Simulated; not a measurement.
Neutral californium inside a hard spherical wall (all orbitals vanish at R), configuration held at [Rn] 5f10 7s2 and not refilled when levels cross. Calculated with a radial shooting solver on a logarithmic mesh with Libxc functionals: scalar-relativistic Kohn-Sham, LDA (Slater exchange, VWN5 correlation), spin-polarised, spherical densities, point nucleus; open shells are filled with parallel spins first (spin-orbit coupling, left out, can overturn this in heavy ions). Eigenvalues in eV for spin up, with the zero of energy where the potential of the charges vanishes at infinity; a dash marks a level that is unbound or too diffuse for the functional's potential to be trusted. A positive occupied level is held by the wall or, in an anion where self-interaction has pushed it up, behind a barrier. The pressure on the wall is -dE/dV.

R (bohr)  E (hartree)  kinetic (hartree)    e(6s)    e(6p)   e(5f)   e(7s)  e(6d, empty)  e(7p, empty)  pressure (GPa)
free      -32929.8548          39984.784  -57.437  -24.975  -5.125  -4.264        -1.090        -0.951               0
20        -32929.8548          39984.784  -57.437  -24.975  -5.125  -4.264        -1.090        -0.950        < 0.0001
7         -32929.8219          39985.015  -56.455  -24.015  -4.156  -3.256         0.012         1.521            1.56
6         -32929.7652          39985.316  -55.556  -23.157  -3.263  -2.038         1.072         3.891            5.90
5         -32929.5995          39986.097  -53.848  -21.569  -1.537   0.893         3.253         9.131            26.1
4         -32929.0209          39988.708  -50.042  -18.061   2.462   9.177         8.523        22.521             158
3         -32926.2011          40000.926  -38.948   -6.765  14.910  39.684        25.618        65.422            1600
2.5       -32920.8054          40022.486  -24.616   10.027  31.147  85.623        50.208        123.76            6600
2         -32903.7784          40084.923   10.332   54.628  66.581  200.25        112.53        260.30           35200

Cost: 9 timed runs behind this took 0.43 to 0.56 s of wall time each (median 0.47 s), on one thread (processor not recorded).
